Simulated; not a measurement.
The numbers below are computed, except where a source is named.
Charge is removed step by step from the 6p down level of Cf, starting from [Hg] 5f10 6p(up 3, down 3) 7s2. Code: a radial shooting solver on a logarithmic mesh with Libxc functionals. Model: scalar-relativistic Kohn-Sham, r2SCAN, spin-polarised, spherical densities, finite nucleus; open shells are filled with parallel spins first (spin-orbit coupling, left out, can overturn this in heavy ions); meta-GGA in the generalised Kohn-Sham scheme; Fermi nuclear charge, rms radius 5.84 fm (estimated from 0.836 A^(1/3) + 0.57 fm).

| removed (e) | E - E(0) (eV) | eigenvalue (eV) | E minus straight line (eV) |
|---|---|---|---|
| 0 | 0.000 | -24.159 | 0.000 |
| 0.25 | 6.301 | -26.364 | -0.864 |
| 0.5 | 13.165 | -28.661 | -1.165 |
| 0.75 | 20.612 | -31.030 | -0.882 |
| 1 | 28.660 | -33.460 | 0.000 |

Removing the whole electron costs 28.660 eV by Delta-SCF, against 24.159 eV from minus the eigenvalue at the starting occupation. Slater's transition state (half an electron removed) gives 28.661 eV. Integrating minus the eigenvalue over the occupation (Janak's theorem) gives 28.710 eV. In this scalar-relativistic scheme the density is built from large components alone, so the theorem holds only approximately. The mean slope of the eigenvalue, de/dn, is 9.30 eV per electron.

Run times: 5 timed runs behind this needed 0.25 to 0.42 s of wall time each (median 0.25 s), on one thread (processor not recorded).
